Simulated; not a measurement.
Computed with an electronic-structure code on PBE0-D4/def2-TZVP structures; ΔE is electronic, products minus reactants. CCSD(T)/CBS adds triple-zeta CCSD(T) − MP2 to the extrapolated MP2 energy (def2 sets, frozen cores). DFT in def2-TZVPP. B3LYP here is the variant with VWN-RPA as its local correlation; programs differ in this. def2 core potentials past Kr. For Ge, I outer-core shells are correlated without core-valence functions, which leaves a few kJ/mol of doubt a bond. Scalar relativity is left out up to krypton. One conformer a species, not always the lowest.

`[Cl][GeH2][I]` + `CCCNC` → `C[NH][GeH2][Cl]` + `CCCI`  (formal exchange of groups at a Ge–I bond)

`[Cl][GeH2][I]`:

Z-matrix (Å, degrees):
```
Ge
Cl 1 2.145
I 1 2.499 2 109.2
H 1 1.530 2 107.6 3 118.0
H 1 1.530 2 107.6 3 -118.0
```

`CCCNC`:

Cartesian coordinates in Å:
```
C 1.117 1.300 1.000
C -0.313 0.808 0.868
C -0.696 0.461 -0.564
N 0.130 -0.591 -1.126
C -0.180 -1.912 -0.628
H 1.818 0.553 0.625
H 1.368 1.519 2.041
H 1.270 2.215 0.420
H -1.012 1.570 1.228
H -0.469 -0.065 1.511
H -1.770 0.200 -0.592
H -0.568 1.352 -1.187
H 0.052 -0.580 -2.133
H -1.250 -2.173 -0.698
H 0.111 -2.001 0.421
H 0.391 -2.657 -1.185
```

`C[NH][GeH2][Cl]`:

```xyz
10

C    -0.839   -1.146   -0.023
N    -0.259   -0.053    0.737
Ge    0.647    1.262   -0.123
Cl    2.396    0.497   -1.174
H    -0.102   -1.862   -0.407
H    -1.559   -1.691    0.594
H    -1.388   -0.745   -0.879
H     0.194   -0.372    1.581
H    -0.256    1.844   -1.214
H     1.166    2.265    0.909
```

`CCCI`:

Z-matrix (Å, degrees):
```
C
C 1 1.517
H 1 1.092 2 110.9
H 1 1.092 2 111.1 3 120.1
H 1 1.094 2 111.1 3 -119.9
C 2 1.510 1 114.5 3 177.2
H 2 1.094 1 110.4 3 -58.7
H 2 1.098 1 109.5 3 57.9
I 6 2.153 2 113.1 1 65.9
H 6 1.089 2 112.4 1 -52.5
H 6 1.087 2 112.4 1 -176.4
```

| level | ΔE (kJ/mol) |
| --- | --- |
| r2SCAN-D4 | 40.9 |
| PBE0-D4 | 46.3 |
| B3LYP-D4 | 40.2 |
| PBE | 42.0 |
| PBE0 | 46.6 |
| B3LYP | 41.3 |
| MP2/CBS(def2) | 29.8 |
| CCSD/CBS(def2) | 34.6 |

**Question.** What does CCSD(T)/CBS give? (Best estimate.)

**Answer.** Computed: +31.6 kJ/mol. The listed levels differ from it by 9.3, 14.7, 8.6, 10.4, 15.0, 9.7, -1.8, 3.0 kJ/mol.

Largest T1 diagnostic among the species: 0.010.

From PBE to PBE0 (25 % exact exchange), in def2-TZVPP and without D4, ΔE moves by +4.6 kJ/mol. In def2-TZVPP, CCSD(T) changes the Hartree–Fock value by −16.7 kJ/mol (the triples alone add −3.0 kJ/mol) and MP2 changes it by −18.5 kJ/mol.

CCSD(T)/CBS has its own doubt, a few kJ/mol and more with outer-core shells, so smaller differences from it don't rank the levels.

Wall-clock times of runs on species here (5 to 16 atoms): PBE0-D4/def2-TZVPP single point (4 runs), 2.3 to 3.2 s each on 2 to 4 threads; r2SCAN-D4/def2-TZVPP single point (4 runs), 3.2 to 4.4 s each on 2 to 4 threads; B3LYP-D4/def2-TZVPP single point (4 runs), 3.4 to 6 s each on 2 to 4 threads; PBE0-D4/def2-TZVP relaxation (4 runs), 18 to 22 s each on 2 to 4 threads; PBE0-D4/def2-TZVP vibrational analysis (3 runs), 47 s to 2.6 min each on 2 to 4 threads; CCSD(T)/def2-TZVPP single point (4 runs), 3.7 s to 5.9 min each on 2 to 4 threads, plus one NVIDIA H100 GPU for one of the runs. They ran on various AMD EPYC, Arm Neoverse and Intel Xeon processors. The hosts and some GPUs were shared, so the times are rough. The program was a development build.
